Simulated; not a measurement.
Exchange energies: the exact (Fock) value of the Kohn-Sham orbitals and density-functional approximations, as 100 (|E| - |E exact|)/|E exact|, negative where the magnitude is too small. Species: Ge4+ [Ar] 3d10; Ac2+ [Rn] 7s1; Au76+ [He] 2s1; Ar6+ [Ne] 3s2; Hs+ [Rn] 5f14 6d5 7s2. Calculated with a radial shooting solver on a logarithmic mesh with Libxc functionals: non-relativistic Kohn-Sham, r2SCAN, spin-polarised, spherical densities, point nucleus; meta-GGA in the generalised Kohn-Sham scheme. Every spin shell is full or empty, so the densities are truly spherical. Functionals are evaluated on that one density, not self-consistently.

functional           Ge4+      Ac2+     Au76+      Ar6+       Hs+
exact (hartree)  -76.3985  -408.098  -56.6679  -27.2580  -561.178
LDA                 -5.82     -3.68    -13.16     -8.11     -3.33
PBE                 -0.39     -0.39     -1.40     -0.55     -0.35
PBEsol              -2.60     -1.77     -5.62     -3.55     -1.61
PW91                +0.04     -0.01     -1.09     -0.14     +0.02
PW86                +0.13     -0.47     +0.28     +0.52     -0.50
WC                  -1.01     -0.64     -3.37     -1.64     -0.57
APBE                +0.49     +0.18     +0.13     +0.60     +0.17
r2SCAN              +0.02     -0.24     -0.32     -0.06     -0.26
Tao-Mo              -0.58     -0.88     +0.42     -0.16     -0.84
MVS                 +0.08     +0.03     -0.46     -0.35     +0.02

Run times: 5 timed runs behind this took 0.07 to 0.34 s of wall time each (median 0.15 s), on one thread of AMD EPYC 7R43. The hosts were shared, so the times are rough.
